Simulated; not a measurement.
A set of 12 reactions (substitution), with CCSD(T)/CBS values in kJ/mol:

```
                                                        reaction    ΔE
                    `C/C=C/CF` + `OC[SeH]` → `OC[Se]CF` + `C=CC`   4.9
                       `CCCOCF` + `OB(O)S` → `CCSB(O)O` + `COCF`   8.5
                             `N#CCF` + `N#CO` → `N#COCF` + `C#N`  24.5
        `BCO/C=N/C` + `[AlH2][SeH]` → `C/N=C\[Se][AlH2]` + `BCO`  31.4
      `C=COCCCC` + `Cl[SiH2][SeH]` → `C[Se][SiH2]Cl` + `C=COCCC`  -2.8
                        `O=Cc1ccccc1` + HI → `Ic1ccccc1` + `C=O`  52.2
                     `CCCN` + `CC(O)(O)F` → `COC(C)(O)F` + `CCN`  53.3
                   `CCC(C)CC(C)C` + `OCO` → `COCO` + `CCCCC(C)C`  46.8
      `OCN[SiH2]S` + `[NH2][GeH3]` → `OC[NH][GeH3]` + `N[SiH2]S`   6.6
                           `CC1CC1` + `BNCO` → `BNCOC` + `C1CC1`  56.8
           `F/C=[CH]\[GeH2][F]` + HBr → `F/C=C/Br` + `[F][GeH3]`  69.0
`[CH3][In]([Cl])[SeH]` + `CNC=N` → `C/N=C/NC` + `[Cl][InH][SeH]`  55.1
```

Gas-phase electronic energies from the program, PBE0-D4/def2-TZVP geometries. CCSD(T)/CBS adds triple-zeta CCSD(T) − MP2 to the extrapolated MP2 energy (def2 sets, frozen cores). This one scheme is used for every species. Double bonds are as drawn, so ΔE can hold a change between cis and trans. Functionals use def2-TZVPP. B3LYP here is the variant with VWN-RPA as its local correlation; programs differ in this. def2 core potentials past Kr. For Br, Ge, I, In, Se outer-core shells are correlated without core-valence functions, which leaves a few kJ/mol of doubt a bond. Scalar relativity is left out up to krypton. Each species was taken in one conformer, which may not be the lowest. Close contacts that the SMILES don't draw, and that count in the energies: O···B 1.68 Å in `BCO`.

(1) Give the mean, mean absolute and largest difference (level minus CCSD(T)/CBS, kJ/mol) for: PBE-D4, r2SCAN-D4, PBE0-D4, B3LYP-D4, ωB97M-V, PBE, r2SCAN, B3LYP, HF/def2-TZVPP, CCSD(T)/def2-TZVPP, MP2/def2-QZVPP, SCS-MP2/def2-QZVPP, HF/CBS(def2), CCSD/CBS(def2). (Best estimate.)

The largest T1 diagnostic in the set is 0.015, for `C=O` (customary mark 0.02).

CCSD(T)/CBS is a level of theory with its own doubt, and the functionals carry their triple-zeta basis error, so these figures describe this set and don't rank the functionals.

Results:

(1) Computed: 
| level | mean | mean absolute | largest |
| --- | --- | --- | --- |
| PBE-D4 | -2.3 | 5.9 | 10.4 |
| r2SCAN-D4 | -0.3 | 4.3 | 16.3 |
| PBE0-D4 | 0.6 | 4.5 | 13.1 |
| B3LYP-D4 | -1.7 | 5.6 | 10.0 |
| ωB97M-V | 0.6 | 3.8 | 10.2 |
| PBE | -2.2 | 6.0 | -12.7 |
| r2SCAN | -0.4 | 4.6 | 16.5 |
| B3LYP | -1.4 | 8.0 | -19.3 |
| HF/def2-TZVPP | 2.5 | 13.8 | 61.2 |
| CCSD(T)/def2-TZVPP | -0.2 | 1.6 | 3.0 |
| MP2/def2-QZVPP | -0.3 | 3.6 | -7.9 |
| SCS-MP2/def2-QZVPP | -1.6 | 1.8 | -6.8 |
| HF/CBS(def2) | 2.3 | 14.0 | 62.1 |
| CCSD/CBS(def2) | 1.2 | 2.2 | 9.9 |

Wall times of runs on species here (2 to 26 atoms): PBE-D4/def2-TZVPP single point (48 runs), 0.35 to 16 s each on 2 to 6 threads, plus one NVIDIA H100 GPU for 9 of the runs; r2SCAN-D4/def2-TZVPP single point (48 runs), 0.6 to 13 s each on 2 to 6 threads, plus one NVIDIA H100 GPU for 9 of the runs; MP2/def2-QZVPP single point (40 runs), 2.9 to 47 s each on 2 to 6 threads, plus one NVIDIA H100 GPU for 9 of the runs; PBE0-D4/def2-TZVP vibrational analysis (29 runs), 3.5 s to 4 min each on 2 to 4 threads, plus one NVIDIA H100 GPU for one of the runs. They ran on various AMD EPYC, Arm Neoverse and Intel Xeon processors (where recorded). Some hosts and some GPUs were shared, so the times are rough. The program was a development build.
